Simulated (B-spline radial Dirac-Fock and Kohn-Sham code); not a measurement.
# Auger decay of the 4f7/2 hole in Th⁴⁺

System: Th⁴⁺ in the configuration [Xe] 4f14 5d10 6s2 6p6, inside a Watson sphere of charge -4 and radius 2.4 Å (a model of the Madelung potential; inside it an electron's potential energy is raised by 24.0 eV).

Model: a relativistic independent-particle model: LDA orbitals of the hole state, radiative multipoles to third order, Auger rates from the Coulomb interaction with a continuum orbital, Dirac-Fock energies. Program: a radial B-spline solver. Kinetic energies are configuration averages from the vacuum level; the two-hole energies are estimated from single-hole states.

```
transition  kinetic energy (eV)  width (meV)  share (%)
   N7-O3O4                11.82         16.6       12.8
   N7-O3O5                20.11         47.1       36.5
   N7-O2P1                20.75        0.911        0.7
   N7-O2P3                52.45         1.04        0.8
   N7-O3P1                67.23         5.65        4.4
   N7-O3P2                88.96         2.07        1.6
   N7-O3P3                98.97         6.95        5.4
   N7-O4O4                107.9         1.50        1.2
   N7-O4O5                114.8         15.8       12.2
   N7-O5O5                122.0         14.0       10.8
   N7-O4P1                162.7        0.584        0.5
   N7-O5P1                169.7         1.52        1.2
   N7-O4P2                184.6        0.649        0.5
   N7-O5P2                191.3         1.70        1.3
   N7-O4P3                194.2         3.74        2.9
   N7-O5P3                201.2         8.23        6.4
```

The listed channels hold 99 % of the non-radiative rate. Summed by principal shells, of 0.129 eV in all: NOO 73.5 %, NOP 25.8 %, NPP 0.7 %.

Values without a named source are computed, but for edge energies of neutral atoms, which are taken from tables.
